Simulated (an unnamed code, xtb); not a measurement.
## Two structures of C2HF2MgO+

We compare a, a singlet given by its coordinates, with b, a singlet given by its coordinates. Both are isolated ions in the gas phase, relaxed with B3LYP-D3(BJ)/6-311G**.

a (Å):

```yaml
atoms:
  - { symbol: C, position_ang: [-0.6275, -1.8473, -2.0485] }
  - { symbol: C, position_ang: [0.0573, -0.8682, -1.5243] }
  - { symbol: F, position_ang: [-0.2361, -3.1088, -1.9467] }
  - { symbol: F, position_ang: [2.5367, 2.8790, 0.4035] }
  - { symbol: Mg, position_ang: [1.6688, 1.5374, -0.2778] }
  - { symbol: O, position_ang: [0.6481, 0.0618, -1.0622] }
  - { symbol: H, position_ang: [-1.5461, -1.6275, -2.5855] }
```

Close contacts (Å): C1–C2 1.30, C1–F3 1.32, C2–O6 1.19, F4–Mg5 1.74, Mg5–O6 1.96, C1–H7 1.09.

b (Å):

| atom | x (Å) | y (Å) | z (Å) |
| --- | --- | --- | --- |
| C | -0.9143 | -2.1713 | -0.0013 |
| C | 0.4428 | -1.5794 | -0.0786 |
| F | -1.0730 | -3.4550 | 0.0193 |
| F | 1.3946 | -2.3807 | -0.6007 |
| Mg | -0.7238 | 0.0656 | -0.8484 |
| O | -1.8942 | -1.4164 | -0.0234 |
| H | 0.7318 | -1.2215 | 0.9184 |

Close contacts (Å): C1–C2 1.48, C1–F3 1.29, C1–Mg5 2.40, C1–O6 1.24, C2–F4 1.35, C2–Mg5 2.16, Mg5–O6 2.06, C2–H7 1.10.

**Question.** Estimate which is lower in electronic energy at CCSD(T)/def2-SVP + ΔMP2/def2-TZVPP, and by roughly how much.

**Answer.** The CCSD(T)/def2-SVP + ΔMP2/def2-TZVPP calculation puts structure a lower, by 0.624 eV.

The same difference at several levels:

```tsv
level	geometry	E(b) − E(a) (eV)	departure from the last row (eV)	job, with rough time for the two
B3LYP-D3(BJ)/6-311G**	B3LYP-D3(BJ)/6-311G**	+0.709	+0.085	optimisation, 99 s
HF/def2-SVP	B3LYP-D3(BJ)/6-311G**	+1.089	+0.465	part of the CCSD(T) run
MP2/def2-SVP	B3LYP-D3(BJ)/6-311G**	+0.924	+0.300	part of the CCSD(T) run
CCSD(T)/def2-SVP	B3LYP-D3(BJ)/6-311G**	+0.933	+0.309	single point
CCSD(T)/def2-SVP + ΔMP2/def2-TZVPP	B3LYP-D3(BJ)/6-311G**	+0.624		single point, 30 s
```

None of the levels shown reverses the order. The largest departure from CCSD(T)/def2-SVP + ΔMP2/def2-TZVPP is that of HF/def2-SVP, 0.465 eV. Levels run at GFN2-xTB geometries aren't shown. The last row adds to CCSD(T) the change of the MP2 difference between the two basis sets, here −0.309 eV, a large step that makes the value less sure.

With harmonic frequencies from B3LYP-D3(BJ)/6-311G** (ideal gas, rigid rotor, one conformer each, 298.15 K, 1 atm): on the last row, ΔE + ΔZPE = +0.700 eV. A mode under 50 cm⁻¹ makes harmonic enthalpies and free energies unreliable, so none is given.

The correlated steps freeze 6 core orbitals; the last core shell of Mg is correlated, in a basis made for valence electrons. Run with the unnamed code; the last row on 2 threads of Intel(R) Xeon(R) Processor @ 2.70GHz on a shared host.
